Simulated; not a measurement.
All-electron atom: At38+ in [Kr] 4d10 4f1 (the NIST ground configuration).

All-electron calculation, scalar-relativistic Kohn-Sham, BLYP, spin-polarised, spherical densities, finite nucleus; open shells are filled with parallel spins first (spin-orbit coupling, left out, can overturn this in heavy ions); Fermi nuclear charge, rms radius 5.5391 fm. Program: a radial shooting solver on a logarithmic mesh with Libxc functionals.

Energy parts (eV):
part                       energy
total                  -599461.00
kinetic                 687544.18
electron-nucleus      -1425626.93
Hartree                 148103.34
exchange-correlation     -9481.59

Orbitals (lengths in bohr, moments of r in powers of bohr; r(max) is where P^2 peaks):
orbital  occ.  eigenvalue (eV)  <1/r>    r(max)
1s down     1        -97425.36  107.2  0.009303
1s up       1        -97425.35  107.2  0.009303
2s up       1        -18945.92  25.21   0.05434
2s down     1        -18945.86  25.21   0.05434
2p up       3        -16353.64  21.86   0.04556
2p down     3        -16353.59  21.86   0.04556
3s up       1        -5796.190  9.385    0.1530
3s down     1        -5794.560  9.388    0.1530
3p up       3        -5058.457  8.426    0.1538
3p down     3        -5056.780  8.428    0.1538
3d up       5        -4345.657  7.875    0.1254
3d down     5        -4344.374  7.877    0.1254
4s up       1        -2409.427  4.337    0.3327
4s down     1        -2407.175  4.335    0.3327
4p up       3        -2148.284  3.951    0.3481
4p down     3        -2146.176  3.949    0.3481
4d up       5        -1870.513  3.664    0.3451
4d down     5        -1868.398  3.662    0.3452
4f up       1        -1594.179  3.412    0.2896
4f down     0        -1591.673  3.411    0.2898
5s up       0        -1298.025  2.355    0.6220
5s down     0        -1296.933  2.354    0.6223
5p up       0        -1188.551  2.177    0.6582
5p down     0        -1187.583  2.175    0.6585

The highest occupied level is 4f up at -1594.2 eV. The spin density at the nucleus is -11.94 e/bohr^3 (1s 0.04, 2s -2.88, 3s -27.73, 4s 18.63). Spin moment in Bohr magnetons: 1. Summed over all electrons, <r^2> = 3.330 bohr^2, which gives a Langevin (diamagnetic) susceptibility term of -2.64 x 10^-6 cm^3/mol. The electron density at the nucleus is 3.807e+06 e/bohr^3 (large components only). The density falls to 0.001 e/bohr^3 at r = 1.03 bohr. For comparison, the ionisation energy in NIST's Atomic Spectra Database is 1650 eV (theoretical). In exact Kohn-Sham theory the highest level is minus the ionisation energy, but local and semilocal functionals leave it too shallow, through self-interaction and a potential that decays too fast; potentials with the right tail come closer.

Timing: the calculation behind this took 0.22 s (wall time) on one thread (processor not recorded).
